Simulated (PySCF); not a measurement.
C6H7NO (charge +1 and doublet state).
Geometry (GFN2-xTB, Å), atoms numbered from 1 in this order:
```
atom  x, y, z in Å
C1    -2.4851   -0.8442   -0.3879
C2    -1.4801    0.0187   -0.2753
C3    -1.5939    1.3928   -0.6018
N4    -1.7586    2.4906   -0.8700
C5    -0.1153   -0.4468    0.2368
O6    -0.0088   -1.3921    0.9336
C7     1.0174    0.4514   -0.2572
C8     2.3573   -0.2250   -0.1411
H9    -3.4608   -0.5190   -0.7284
H10   -2.3858   -1.8954   -0.1603
H11    0.8134    0.7807   -1.2793
H12    0.9484    1.3277    0.4035
H13    3.1176    0.4875   -0.4806
H14    2.4540   -1.0895   -0.7997
H15    2.5759   -0.5292    0.8800
```

The hyperfine couplings belong to this conformer and change with its torsions.

As a line formula: `[CH2+][C](C#N)C(=O)CC` [radical] (charge +1).

Computed with PySCF 2.14.0, UKS B3LYP, pcH-1 on C H N O, non-relativistic, mean-field spin-orbit, GIAO. Isolated species at its GFN2-xTB geometry (one conformer only). A GFN2-xTB geometry isn't a minimum of the functional, and hyperfine couplings can be far from their values at a DFT geometry, by a factor of two or more for some ions and for spin on atoms past the first row. The frame is twisted about the C2–C5 bond at this geometry (dihedral C1–C2–C5–O6 = -25°); couplings at other torsion angles weren't computed. No stability test was run, so a lower SCF solution isn't excluded.

(1) Match the computed a_iso(1H) values +24.6, +21.3, +11.5, +1.8 MHz (means over equivalent nuclei) with the sites H9; H10; H11/H12; H13/H14/H15.

Answers

(1) 
| site | a_iso (MHz) | ρ(0) (bohr⁻³) | position | distance from O6 (Å) | bound to | spin population there | largest \|T\| (MHz) |
| --- | --- | --- | --- | --- | --- | --- | --- |
| H9 | +24.6 | +0.0055 | 4 bonds from O6 | 3.93 | C1 | -0.01 | 3.1 |
| H10 | +1.8 | +0.0004 | 4 bonds from O6 | 2.66 | C1 | -0.01 | 6.5 |
| H11/H12 | +11.5 | +0.0026 | 3 bonds from O6, on C7 of spin population +0.15 | 3.07 | C7 | +0.15 | 9.4 |
| H13/H14/H15 | +21.3 | +0.0048 | 4 bonds from O6 | 3.22 | C8 | +0.02 | 5.2 |

ρ(0) is the spin density at the nucleus and T the dipolar tensor; entries for several nuclei are means. The Mulliken spin populations are largest on O6 (+0.60), C2 (+0.16), C7 (+0.15) and N4 (+0.10).

Class means assume fast exchange of nuclei equivalent by connectivity; if that motion is slow, each nucleus keeps its own coupling. H9 and H10 aren't averaged: C1 is flat or nearly so (angle sum 360°), and its turn about the short C1–C2 bond (1.33 Å) is taken as slow. The three 1H nuclei of mean +21.3 MHz run from -1.5 to 52.5 MHz in the frozen geometry. The 1H value of +11.5 MHz is a mean of couplings from 0.7 to 22.4 MHz in this one geometry, not an average over conformers.

The SMILES `[CH2+][C](C#N)C(=O)CC` draws the unpaired electron on C2, whose computed spin population is only +0.16.

On one thread of an Arm Neoverse V1, no GPU, shared host, this took 92 s (grids of density and orbitals included) and 1.1 GiB of memory at its peak.
